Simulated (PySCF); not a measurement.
A species of formula C8H5F3 has this rotational fingerprint, computed with PBE0-D3(BJ)/def2-SVP geometry optimisation, gas phase (PySCF 2.14.0):

```
Rotational constants : A = 3689, B = 281.6, C = 276.6 MHz
Dipole components    : |μa| = 4.17 D, |μb| = 0.52 D, |μc| = 0.04 D
Inertial defect      : -104.91 u·Å²
κ                    : -1.00
```

Question: Which structure is it? (One computed conformer of each.)
A. `[CH2:1]=[CH:2][CH2:3][C:4]#[C:5][C:6]#[C:7][C:8]([F:9])([F:10])[F:11]` with C1–C2–C3–C4 -124°
B. `[F:1][C:2]([F:3])=[C:4]([F:5])[c:6]1[cH:7][cH:8][cH:9][cH:10][cH:11]1` with C2–C4–C6–C7 174° ((trifluorovinyl)benzene)

Answer: A. It is C=CCC#CC#CC(F)(F)F, a near-prolate asymmetric top, point group C1. The candidates at the same level (rigid rotor, commonest isotopes):

| SMILES | A (MHz) | B (MHz) | C (MHz) | μa (D) | μb (D) | μc (D) | Δ (u·Å²) | point group | rotor |
| --- | --- | --- | --- | --- | --- | --- | --- | --- | --- |
| FC(F)=C(F)c1ccccc1 | 2452 | 703.7 | 547.5 | 1.46 | 0.67 | 0.02 | -1.25 | near Cs | asymmetric top |
| C=CCC#CC#CC(F)(F)F | 3689 | 281.6 | 276.6 | 4.17 | 0.52 | 0.04 | -104.91 | C1 | near-prolate asymmetric top |

`FC(F)=C(F)c1ccccc1` has B 150 % too high. No structure here is proved a minimum.

Time and hardware: of two timed runs behind this (PBE0-D3(BJ)/def2-SVP geometry optimisation; inputs of 16 atoms), the shorter took 1.8 min of wall time and the longer 2.3 min, on one thread of Arm Neoverse V1 or Intel Xeon 6975P-C. The hosts were shared with other jobs, which can slow a run.
